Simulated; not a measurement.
Reaction (isomerisation): `C=[C]1O[CH2][AlH]1` → `C[C]1=[C](O)[AlH]1`

Program: an electronic-structure code. Geometries: PBE0-D4/def2-TZVP. ΔE: electronic, gas phase. CBS: MP2 limit from def2 TZ/QZ plus the TZ coupled-cluster correction, frozen cores. DFT in def2-TZVPP. B3LYP here is the variant with VWN-RPA as its local correlation; programs differ in this. Each species was taken in one conformer, which may not be the lowest. Close contacts that the SMILES don't draw, and that count in the energies: Al···O 2.41 Å in `C=[C]1O[CH2][AlH]1`.

`C=[C]1O[CH2][AlH]1`:

```xyz
10

C    -1.949   -0.185   -0.485
C    -0.663   -0.002   -0.195
O     0.073   -0.957    0.489
C     1.433   -0.475    0.654
Al    0.889    1.162   -0.305
H    -2.490    0.584   -1.020
H    -2.484   -1.087   -0.202
H     2.126   -1.178    0.183
H     1.672   -0.427    1.721
H     1.394    2.566   -0.841
```

`C[C]1=[C](O)[AlH]1`:

Cartesian coordinates in Å:
```
C 1.103 0.525 0.731
C 0.067 0.246 -0.302
C -0.962 -0.669 -0.301
O -1.323 -1.568 0.626
Al -0.937 0.327 -1.862
H 1.050 -0.140 1.602
H 1.016 1.551 1.100
H 2.108 0.429 0.310
H -0.726 -1.508 1.385
H -1.396 0.807 -3.289
```

```json
{"level": "BHLYP-D4", "ΔE (kJ/mol)": "-8.7"}
{"level": "ωB97M-V", "ΔE (kJ/mol)": "-11.0"}
{"level": "B3LYP", "ΔE (kJ/mol)": "-5.7"}
{"level": "SCS-MP2/def2-QZVPP", "ΔE (kJ/mol)": "-15.1"}
```

**Question.** What does CCSD(T)/CBS give? (An estimate is asked.)

**Answer.** The program gave: -13.9 kJ/mol. The listed levels differ from it by 5.2, 2.9, 8.2, -1.2 kJ/mol.

Largest T1 diagnostic among the species: 0.014.

From BLYP to BHLYP (50 % exact exchange), in def2-TZVPP and without D4, ΔE moves by −7.6 kJ/mol. At CCSD(T), def2-SVP lies −6.9 kJ/mol from the extrapolated value and def2-TZVPP +1.0 kJ/mol.

CCSD(T)/CBS has its own doubt, a few kJ/mol and more with outer-core shells, so smaller differences from it don't rank the levels.

Wall-clock times of runs on species here (10 atoms): PBE0-D4/def2-TZVPP single point (2 runs), 4.8 s each; CCSD(T)/def2-SVP single point (2 runs), 6.5 to 7 s each; B97M-V/def2-TZVPP single point (2 runs), 15 to 16 s each; MP2/def2-QZVPP single point (2 runs), 45 to 47 s each; PBE0-D4/def2-TZVP relaxation (2 runs), 38 s to 2.2 min each; CCSD(T)/def2-TZVPP single point (2 runs), 9.8 to 11 min each. They ran on 2 threads of Arm Neoverse V1. The hosts were shared with other jobs. The program was a development build.
